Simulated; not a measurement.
Ionisation ladder of europium, from Eu to Eu21+. Each ion is in the ground configuration listed by NIST, and IE = E(next ion) - E(this ion). Calculated with a radial shooting solver on a logarithmic mesh with Libxc functionals: scalar-relativistic Kohn-Sham, BLYP, spin-polarised, spherical densities, finite nucleus; open shells are filled with parallel spins first (spin-orbit coupling, left out, can overturn this in heavy ions); Fermi nuclear charge, rms radius 5.1115 fm.

species          configuration  E (hartree)  IE, Delta-SCF (eV)  IE, NIST (eV)       kind  error (eV)
Eu                [Xe] 4f7 6s2  -10844.4036               5.648          5.670       exp.      -0.023
Eu+               [Xe] 4f7 6s1  -10844.1961              11.559          11.24  semi-emp.      +0.319
Eu2+                  [Xe] 4f7  -10843.7713              25.777          24.84  semi-emp.      +0.937
Eu3+                  [Xe] 4f6  -10842.8240              44.215           42.9  semi-emp.      +1.275
Eu4+                  [Xe] 4f5  -10841.1991              71.734              -                      -
Eu5+     [Kr] 4d10 4f5 5s2 5p5  -10838.5630              85.712             89     theory      -3.288
Eu6+     [Kr] 4d10 4f5 5s2 5p4  -10835.4131              100.06            105     theory        -4.9
Eu7+     [Kr] 4d10 4f5 5s2 5p3  -10831.7358              120.24            120     theory        +0.2
Eu8+     [Kr] 4d10 4f5 5s2 5p2  -10827.3172              136.00            144     theory        -8.0
Eu9+     [Kr] 4d10 4f5 5s2 5p1  -10822.3193              152.01            161     theory        -9.0
Eu10+        [Kr] 4d10 4f5 5s2  -10816.7330              174.81            183     theory        -8.2
Eu11+        [Kr] 4d10 4f4 5s2  -10810.3090              202.86            213     theory       -10.1
Eu12+        [Kr] 4d10 4f3 5s2  -10802.8541              232.35            243     theory       -10.6
Eu13+        [Kr] 4d10 4f2 5s2  -10794.3154              260.74            263     theory        -2.3
Eu14+        [Kr] 4d10 4f2 5s1  -10784.7332              283.01            281     theory        +2.0
Eu15+            [Kr] 4d10 4f2  -10774.3327              311.22            311     theory        +0.2
Eu16+            [Kr] 4d10 4f1  -10762.8954              344.72          344.4  semi-emp.        +0.3
Eu17+                [Kr] 4d10  -10750.2272              521.08            518     theory        +3.1
Eu18+                 [Kr] 4d9  -10731.0780              557.00            553     theory        +4.0
Eu19+                 [Kr] 4d8  -10710.6086              593.46            590     theory        +3.5
Eu20+                 [Kr] 4d7  -10688.7994              630.42            630     theory        +0.4
Eu21+                 [Kr] 4d6  -10665.6320              667.84            667     theory        +0.8

Reference values: NIST Atomic Spectra Database (exp. = measured, semi-emp. = semi-empirical, theory = theoretical value adopted there). Errors are taken from the NIST values before rounding. The ionisation energy per charge of the ion left behind rises most, in proportion, at Eu2+ ([Xe] 4f7), from 5.780 to 8.592 eV. Against the entries that are not theoretical the mean signed error is +1.9 % and the largest +3.8 %. Open shells are spherical and high-spin; term and fine-structure splittings are not resolved. Spin-orbit splitting is averaged out at the scalar-relativistic level. No tabulated value is given for the 4+ ions of Nd, Pm and Eu to Yb, where it belongs to another shell than the one emptied here.

Run times: 23 timed runs behind this took 0.17 to 0.27 s of wall time each (median 0.21 s), on one thread (processor not recorded).
